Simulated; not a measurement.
Coherent X-ray form factor from a spherical all-electron density. Calculated with a radial shooting solver on a logarithmic mesh with Libxc functionals: scalar-relativistic Kohn-Sham, SCAN, spin-unpolarised, spherical densities, finite nucleus; meta-GGA in the generalised Kohn-Sham scheme; Fermi nuclear charge, rms radius of each element as measured or else 0.836 A^(1/3) + 0.57 fm.

| sin(theta)/lambda (1/angstrom) | f0 (electrons) |
|---|---|
| 0.05 | 90.621 |
| 0.1 | 87.129 |
| 0.15 | 82.686 |
| 0.2 | 78.052 |
| 0.25 | 73.565 |
| 0.3 | 69.373 |
| 0.4 | 62.057 |
| 0.5 | 55.982 |
| 0.6 | 50.793 |
| 0.8 | 42.337 |
| 1 | 35.885 |
| 1.25 | 29.675 |
| 1.5 | 24.732 |
| 2 | 17.898 |

The species is in the configuration that NIST lists as its ground one. Which atom or ion scatters so?

Answer. The neptunium ion Np+, [Rn] 5f4 6d1 7s1. Extrapolating in s^2 from the first two rows gives f0(0) = 91.8, near the electron count 92; among species with that count, the fall with angle is slower the higher Z, and the table is that of Z = 93; from so few rows the species is fixed only to a neighbour or two.

The run behind this took 0.13 s on one thread (processor not recorded).
